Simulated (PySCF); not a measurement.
**Vertical excitation energies**

Cu(NCMe)Br, C₂H₃BrCuN (singlet state).
Structure used (PBE0-D3(BJ)/def2-SVP), in Å, numbered top down from 1:
```xyz
8
C2H3BrCuN angstrom
Cu    -0.012    0.084   -2.707
N      0.015    0.006   -0.855
C      0.027   -0.028    0.300
C      0.038   -0.073    1.746
H      0.295    0.917    2.150
H      0.779   -0.807    2.093
H     -0.955   -0.364    2.118
Br    -0.048    0.178   -4.927
```

Level of theory: TDDFT B3LYP/def2-SVPD, vertical, gas phase, core orbitals frozen in the response in PySCF 2.14.0, density-fitted response routines. Relativistic effects, spin–orbit coupling among them, are left out although an element past zinc is present.

Task: List the vertical singlet excitations with oscillator strengths and describe the spectrum.

Result: 

```tsv
state	E (eV)	λ (nm)	ν̃ (cm⁻¹)	f	main configurations (H = HOMO, L = LUMO)
S1	4.04	306.8	32590	0.0000	H-1/H→L/L+1 (≥96%)
S2	4.07	304.4	32850	0.0000	H-1/H→L/L+1 (≥76%)
S3	4.07	304.4	32850	0.0000	H-1/H→L/L+1 (≥76%)
S4	4.43	279.6	35770	0.0091	H-2→L/L+1 (≥95%)
S5	4.44	279.5	35780	0.0093	H-2→L/L+1 (≥95%)
S6	4.47	277.1	36090	0.210	H-1/H→L/L+1 (≥94%)
S7	4.74	261.7	38200	0.010	H-1/H→L+2 (≥87%)
S8	4.74	261.7	38200	0.010	H-1/H→L+2 (≥87%)
S9	4.98	248.8	40190	0.0000	H-4→L/L+1 (≥44%), H-3→L/L+1 (≥44%)
S10	4.98	248.8	40190	0.0000	H-3→L/L+1 (≥44%), H-4→L/L+1 (≥44%)
S11	5.09	243.7	41040	0.0008	H-3→L/L+1 (≥48%), H-4→L/L+1 (≥47%)
S12	5.09	243.7	41040	0.0008	H-4→L/L+1 (≥48%), H-3→L/L+1 (≥47%)
S13	5.28	234.7	42610	0.011	H-2→L+2 (87%)
S14	5.45	227.6	43930	0.032	H-1/H→L+3 (≥86%)
S15	5.45	227.6	43930	0.032	H-1/H→L+3 (≥86%)
```

Triplets (Tamm–Dancoff): T1 3.90 eV, H-1/H→L/L+1 (≥92%); T2 3.96 eV, H-1/H→L/L+1 (≥77%); T3 3.96 eV, H-1/H→L/L+1 (≥78%).

The lowest singlet comes at 307 nm (390 kJ/mol) in the ultraviolet; it is dark (f under 0.0005); its leading configuration is HOMO-1/HOMO→LUMO/LUMO+1 (≥96%). The most intense listed level is S6 at 4.47 eV (277 nm, f = 0.210), 0.43 eV above S1. S2/S3, S4/S5, S7/S8, S9/S10, S11/S12 and S14/S15 lie within about 0.01 eV of each other in each set; the point group C3v has degenerate representations, and within a degenerate level the listed configurations can mix freely. For S1 the Löwdin share of copper is 19% in HOMO and 10% in LUMO; for S6 the Löwdin share of copper is 19% in HOMO and 10% in LUMO+1. The listed states span 1.41 eV, and the widest gap between neighbours is 0.36 eV (S3 to S4). Orbital energies (eV): HOMO-3 -7.58, HOMO-2 -6.77, HOMO-1 -6.19, HOMO -6.19, LUMO -1.31, LUMO+1 -1.31, LUMO+2 -0.85. The oscillator strengths of these states sum to 0.324; summed over the whole spectrum of an exact calculation they would give the number of electrons, 86 (Thomas–Reiche–Kuhn). Orbitals of the list HOMO-3 to LUMO+2 that lie within 0.01 eV of each other are written together with a slash and their weights summed (≥ marks a lower bound); for degenerate orbitals outside that list single weights are arbitrary. Singlets were solved by full linear response, triplets in the Tamm–Dancoff approximation.

Time and hardware: the TDDFT B3LYP/def2-SVPD run behind this (8 atoms in its input) took 56 s (wall time) on one thread of Arm Neoverse N1, with a peak memory of 0.7 GiB. The host was shared with other jobs.
